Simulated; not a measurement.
Reactions of C$_{2}$H$_{8}$GeSi (`[SiH3][CH]1[CH2][GeH2]1`).

Computed with an electronic-structure code on PBE0-D4/def2-TZVP structures; ΔE is electronic, products minus reactants. CBS: MP2 limit from def2 TZ/QZ plus the TZ coupled-cluster correction, frozen cores. This one scheme is used for every species, atoms too. For atomizations the MP2-based limit and the directly extrapolated one differ by several kJ/mol either way, and by 10 to 25 for some Ge, Se and Sn compounds, so smaller differences from it don't rank the levels. DFT in def2-TZVPP. B3LYP here is the variant with VWN-RPA as its local correlation; programs differ in this. Open shells (•) are unrestricted, without spin–orbit coupling. Spin–orbit coupling would lower the free atoms: a little for C, Si; clearly for Ge. Bonds to Ge, Zn are less sure, by a few kJ/mol each and by 10 to 20 or more in all where they break to atoms, as the def2 sets lack core-valence functions. Scalar relativity is left out up to krypton. One conformer a species, not always the lowest.

| reaction | CCSD(T)/CBS(def2) (kJ/mol) |
| --- | --- |
| `[SiH3][CH]1[CH2][GeH2]1` + HCl → `Cl[CH]1[CH2][GeH2]1` + SiH₄ | 81 |
| `[SiH3][CH]1[CH2][GeH2]1` + `[OH][Zn][SH]` → `[SiH3][O][Zn][SH]` + `[CH2]1[CH2][GeH2]1` | ? |
| `[SiH3][CH]1[CH2][GeH2]1` → `[SiH3]/C=[CH]/[GeH3]` | -20 |
| `[SiH3][CH]1[CH2][GeH2]1` → `[CH2]1[CH2][GeH2]1` + `[SiH2]` | 251 |
| `[SiH3][CH]1[CH2][GeH2]1` + `C[O][Zn][OH]` → `C[O][Zn][O][SiH3]` + `[CH2]1[CH2][GeH2]1` | ? |
| `[SiH3][CH]1[CH2][GeH2]1` → `C[SiH]1[CH2][GeH2]1` | -61 |
| `[SiH3][CH]1[CH2][GeH2]1` → `C=C[SiH2][GeH3]` | ? |
| `[SiH3][CH]1[CH2][GeH2]1` → 2 C• + Ge• + 8 H• + Si• | 3977 |
| `[SiH3][CH]1[CH2][GeH2]1` + H₂S → `S[CH]1[CH2][GeH2]1` + SiH₄ | 59 |
| `[SiH3][CH]1[CH2][GeH2]1` + `CCCCl` → `[SiH3]CCCCl` + `[CH2]1[CH2][GeH2]1` | 23 |

Problem. Fill in the missing values. (Estimate.)

Solution. The calculation gave: `[SiH3][CH]1[CH2][GeH2]1` + `[OH][Zn][SH]` → `[SiH3][O][Zn][SH]` + `[CH2]1[CH2][GeH2]1`: -93.5 kJ/mol; `[SiH3][CH]1[CH2][GeH2]1` + `C[O][Zn][OH]` → `C[O][Zn][O][SiH3]` + `[CH2]1[CH2][GeH2]1`: -92.5 kJ/mol; `[SiH3][CH]1[CH2][GeH2]1` → `C=C[SiH2][GeH3]`: -49.9 kJ/mol.

Largest T1 diagnostic: 0.017, for `C[O][Zn][OH]`.

Wall times of runs on species here (2 to 14 atoms): PBE0-D4/def2-TZVPP single point (17 runs), 0.2 to 4.3 s each on 2 to 4 threads, plus one NVIDIA H100 GPU for one of the runs; PBE0-D4/def2-TZVP relaxation (17 runs), 0.6 to 45 s each on 2 to 4 threads, plus one NVIDIA H100 GPU for one of the runs; PBE0-D4/def2-TZVP vibrational analysis (14 runs), 0.9 s to 3.8 min each on 2 to 4 threads, plus one NVIDIA H100 GPU for one of the runs; CCSD(T)/def2-TZVPP single point (13 runs), 0.25 s to 7.6 min each on 2 to 4 threads. They ran on various AMD EPYC, Arm Neoverse and Intel Xeon processors (where recorded). Some hosts and some GPUs were shared with other jobs. The program was a development build.
